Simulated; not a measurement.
Results of a calculation; reference values are marked as such.
Cm II, configuration [Rn] 5f7 7s2. Code: a radial shooting solver on a logarithmic mesh with Libxc functionals. Model: Dirac Kohn-Sham, PBE, spin-unpolarised, spherical densities, finite nucleus; open shells fill j = l - 1/2 first; Fermi nuclear charge, rms radius 5.8153 fm.

Normalised radial functions P(r) = r R(r) (large component), r in bohr:

r	6s1/2	5f5/2	7s1/2
0.0009876	0.0771	0.0000	0.0270
0.001159	0.0846	0.0000	0.0297
0.00136	0.0925	0.0000	0.0324
0.001583	0.1003	0.0000	0.0351
0.001858	0.1085	0.0000	0.0380
0.00218	0.1166	0.0000	0.0408
0.002559	0.1242	0.0000	0.0435
0.002979	0.1306	0.0000	0.0458
0.003496	0.1361	0.0000	0.0477
0.004102	0.1396	0.0000	0.0489
0.004814	0.1402	0.0000	0.0491
0.005604	0.1375	0.0000	0.0482
0.006576	0.1300	0.0000	0.0456
0.007717	0.1168	0.0001	0.0409
0.009056	0.0970	0.0001	0.0340
0.01054	0.0712	0.0002	0.0249
0.01237	0.0365	0.0004	0.0128
0.01452	-0.0054	0.0007	-0.0019
0.01704	-0.0529	0.0013	-0.0186
0.01999	-0.1029	0.0022	-0.0361
0.02328	-0.1480	0.0036	-0.0519
0.02732	-0.1863	0.0061	-0.0653
0.03206	-0.2070	0.0101	-0.0725
0.03762	-0.2011	0.0166	-0.0704
0.04379	-0.1644	0.0261	-0.0576
0.05139	-0.0908	0.0414	-0.0317
0.06031	0.0133	0.0641	0.0048
0.07077	0.1311	0.0966	0.0461
0.08239	0.2307	0.1385	0.0809
0.09669	0.2891	0.1957	0.1012
0.1135	0.2687	0.2652	0.0938
0.1332	0.1555	0.3426	0.0538
0.155	-0.0221	0.4148	-0.0086
0.1819	-0.2297	0.4752	-0.0813
0.2135	-0.3782	0.5012	-0.1326
0.2505	-0.3891	0.4730	-0.1350
0.2916	-0.2398	0.3824	-0.0808
0.3422	0.0490	0.2154	0.0219
0.4016	0.3647	-0.0148	0.1317
0.4713	0.5647	-0.2822	0.1968
0.5531	0.5385	-0.5490	0.1778
0.6439	0.2837	-0.7639	0.0772
0.7556	-0.1476	-0.9164	-0.0814
0.8867	-0.5988	-0.9773	-0.2313
1.041	-0.9248	-0.9513	-0.3093
1.211	-1.0457	-0.8646	-0.2829
1.422	-0.9782	-0.7329	-0.1499
1.668	-0.7765	-0.5844	0.0570
1.958	-0.5299	-0.4393	0.2841
2.279	-0.3208	-0.3174	0.4690
2.674	-0.1625	-0.2129	0.5935
3.138	-0.0697	-0.1342	0.6293
3.683	-0.0248	-0.0788	0.5800
4.288	-0.0076	-0.0438	0.4742
5.032	-0.0017	-0.0212	0.3366
5.905	-0.0003	-0.0091	0.2081
6.929	0.0000	-0.0034	0.1101
8.067	0.0000	-0.0011	0.0508
9.466	0.0000	-0.0003	0.0185
11.11	0.0000	-0.0001	0.0053

6s1/2: eigenvalue -63.148 eV, 5 radial nodes at r = 0.0142, 0.0592, 0.152, 0.334, 0.718 bohr, <r> = 1.35 bohr, 90 % of the charge inside 1.91 bohr. 5f5/2: eigenvalue -14.864 eV, 1 radial node at r = 0.398 bohr, <r> = 1.21 bohr, 90 % of the charge inside 1.94 bohr. 7s1/2: eigenvalue -10.474 eV, 6 radial nodes at r = 0.0142, 0.0592, 0.152, 0.332, 0.698, 1.60 bohr, <r> = 3.49 bohr, 90 % of the charge inside 5.02 bohr.

The calculation behind this took 0.28 s of wall time on one thread (processor not recorded).
